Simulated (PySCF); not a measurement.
An equivalent PySCF input for At (astatine, neutral), [Xe] 4f14 5d10 6s2 6p5, 2P determinant, with the spin-free X2C one-electron Hamiltonian (Gaussian nucleus):

```python
from pyscf import gto, scf, dft, mp, cc
import basis_set_exchange as bse
mol = gto.M(atom="At 0 0 0", charge=0, spin=1, symmetry="D2h",
            basis=gto.basis.parse(bse.get_basis("aug-cc-pwCVTZ-DK3", elements=["At"], fmt="nwchem")),
            nucmod="G")
mf = dft.UKS(mol, xc="HYB_MGGA_XC_R2SCANH").sfx2c1e()
mf.irrep_nelec = {'Ag': (12, 12), 'B1g': (3, 3), 'B2g': (3, 3), 'B3g': (3, 3), 'Au': (1, 1), 'B1u': (7, 7), 'B2u': (7, 7), 'B3u': (7, 6)}
mf.kernel()
```

It reaches the same state as the run whose output follows, with an energy that differs only through the grid. The run itself started from symmetry-adapted Hartree-Fock orbitals and held the occupation by maximum overlap, on a logarithmic radial grid, so the iterations belong to that start.

```
SCF conv_tol = 1e-09
number electrons alpha = 43  beta = 42
XC functionals = HYB_MGGA_XC_R2SCANH
    M. Bursch, H. Neugebauer, S. Ehlert, and S. Grimme.,  J. Chem. Phys. 156, 134105 (2022)
cycle= 1 E= -22871.0180111708  delta_E= -0.0168  |g|= 0.155  |ddm|= 1.04
cycle= 2 E= -22871.0187328881  delta_E= -0.000722  |g|= 0.0936  |ddm|= 0.31
cycle= 3 E= -22871.0191200555  delta_E= -0.000387  |g|= 0.012  |ddm|= 0.0984
cycle= 4 E= -22871.0191408472  delta_E= -2.08e-05  |g|= 0.00123  |ddm|= 0.0114
cycle= 5 E= -22871.0191416164  delta_E= -7.69e-07  |g|= 0.000265  |ddm|= 0.00317
cycle= 6 E= -22871.0191416554  delta_E= -3.9e-08  |g|= 3.18e-05  |ddm|= 0.00082
cycle= 7 E= -22871.0191416562  delta_E= -7.89e-10  |g|= 5.22e-06  |ddm|= 0.000203
converged SCF energy = -22871.0191416562  <S^2> = 0.75559208  2S+1 = 2.0055843
```

Spin-orbit coupling, absent here, splits the open shell strongly.
